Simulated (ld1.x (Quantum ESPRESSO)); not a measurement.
# cobalt: TM pseudisation with PBEsol, scalar-relativistic reference atom.

The input file (ld1.x (Quantum ESPRESSO) 7.5):

```
&input
   title='Co', zed=27., rel=1, dft='PBESOL', iswitch=3,
   config='[Ar] 3d7 4s1.5 4p0',
   nld=3, rlderiv=3.05, eminld=-3.0, emaxld=5.0, deld=0.02
 /
 &inputp
   pseudotype=2, tm=.true., lloc=0,
   nlcc=.true., new_core_ps=.true., rcore=1.10,
   file_pseudopw='Co.UPF', file_wfcaegen='ae.wfc', file_wfcncgen='nc.wfc', file_beta='beta', file_chi='chi'
 /
3
4P  2  1   0.00   0.00  2.80  2.80  0.0
3D  3  2   7.00   0.00  1.65  1.65  0.0
4S  1  0   1.50   0.00  2.25  2.25  0.0
 &test
   configts(1)='3d7 4s1.5 4p0'
 /
```

Command:

```bash
ld1.x < Co.in > Co.out
```

The program printed (shortened: banner, matrices, multipoles, cross overlaps and the repeated all-electron block are left out):

```
Program LD1 v.7.5
     --------------------------- All-electron run ----------------------------

     Co
     scalar relativistic calculation

     atomic number is 27.00
     dft =PBESOL   lsd =0 sic =0 latt =0  beta=0.20 tr2=1.0E-14
     Exchange-correlation= PBESOL
                           (   1   4  10   8   0   0   0)
     mesh =1193 r(mesh) =  99.89935 a.u. xmin = -7.00 dx = 0.01250
     1 Ry =  13.60569312 eV, c = 137.03599908

     n l     nl                  e(Ry)          e(Ha)          e(eV)
     1 0     1S 1( 2.00)      -557.8392      -278.9196     -7589.7888
     2 0     2S 1( 2.00)       -66.3123       -33.1562      -902.2251
     2 1     2P 1( 6.00)       -56.8594       -28.4297      -773.6115
     3 0     3S 1( 2.00)        -7.8169        -3.9085      -106.3546
     3 1     3P 1( 6.00)        -5.1254        -2.5627       -69.7346
     3 2     3D 1( 7.00)        -0.9130        -0.4565       -12.4223
     4 0     4S 1( 1.50)        -0.6621        -0.3310        -9.0077
     4 1     4P 1( 0.00)        -0.3071        -0.1535        -4.1777

     final scf error:  7.6E-15 reached in  27 iterations

     Etot =   -2783.539942 Ry,   -1391.769971 Ha,  -37871.990247 eV

     Ekin =    2819.178528 Ry,    1409.589264 Ha,   38356.877918 eV
     Encl =   -6663.040394 Ry,   -3331.520197 Ha,  -90655.282865 eV
     Eh   =    1176.220959 Ry,     588.110479 Ha,   16003.301409 eV
     Exc  =    -115.899035 Ry,     -57.949518 Ha,   -1576.886710 eV

     normalization and overlap integrals

     s(1S/1S) =  1.000000  <r> =   0.0562  <r2> =    0.0043  r(max) =   0.0366
     s(2S/2S) =  1.000000  <r> =   0.2557  <r2> =    0.0772  r(max) =   0.2131
     s(2P/2P) =  1.000000  <r> =   0.2251  <r2> =    0.0622  r(max) =   0.1723
     s(3S/3S) =  1.000000  <r> =   0.7745  <r2> =    0.6931  r(max) =   0.6648
     s(3P/3P) =  1.000000  <r> =   0.8168  <r2> =    0.7881  r(max) =   0.6816
     s(3D/3D) =  1.000000  <r> =   1.0600  <r2> =    1.5075  r(max) =   0.6648
     s(4S/4S) =  1.000000  <r> =   2.7319  <r2> =    8.6177  r(max) =   2.2629
     s(4P/4P) =  1.000000  <r> =   3.6873  <r2> =   15.9738  r(max) =   2.9422

     ------------------------ End of All-electron run ------------------------

     --------------------- Generating NC pseudopotential ---------------------

      Generating local pot.: lloc=0, matching radius rcloc =   2.2500

      Computing core charge for nlcc:

       r > 1.11 : true rho core
      Core charge pseudized with two Bessel functions
      Integrated core pseudo-charge :   9.73

      Wfc   4P  rcut= 2.799  Using Troullier-Martins method

      Wfc   3D  rcut= 1.656  Using Troullier-Martins method

     ------------------- End of pseudopotential generation -------------------

     Computing logarithmic derivative in   3.03567
     Computing logarithmic derivative in   3.03567
     Computing the partial wave expansion
       no projector for channel:   0
     R is outside the sphere for l=    1 j= 0.00
     R is outside the sphere for l=    2 j= 0.00

     ---------------------- Testing the pseudopotential ----------------------

     Co
     scalar relativistic calculation

     atomic number is 27.00   valence charge is  9.00
     dft =PBESOL   lsd =0 sic =0 latt =0  beta=0.20 tr2=1.0E-14
     mesh =1193 r(mesh) =  99.89935 xmin = -7.00 dx = 0.01250

     n l     nl             e AE (Ry)        e PS (Ry)    De AE-PS (Ry)
     3 2     3D   1( 7.00)       -0.91302       -0.91302        0.00000
     1 0     4S   1( 1.50)       -0.66205       -0.66206        0.00000
     2 1     4P   1( 0.00)       -0.30705       -0.30705        0.00000

     eps = 5.5E-15  iter = 10

     Etot =   -2783.539942 Ry,   -1391.769971 Ha,  -37871.990247 eV
     Etotps =   -75.343796 Ry,     -37.671898 Ha,   -1025.104574 eV

     Ekin =      80.863949 Ry,      40.431974 Ha,    1100.210071 eV
     Encl =     -79.045277 Ry,     -39.522639 Ha,   -1075.465784 eV
     Ehrt =      50.405093 Ry,      25.202546 Ha,     685.796223 eV
     Ecxc =     -33.714364 Ry,     -16.857182 Ha,    -458.707294 eV
     (Ecc =     -18.950019 Ry,      -9.475010 Ha,    -257.828148 eV)
     Epseu=     -93.853196 Ry,     -46.926598 Ha,   -1276.937789 eV

     ---------------------- End of pseudopotential test ----------------------
```

Generation and configuration tests took about 1.4 s on one core of a shared server CPU.
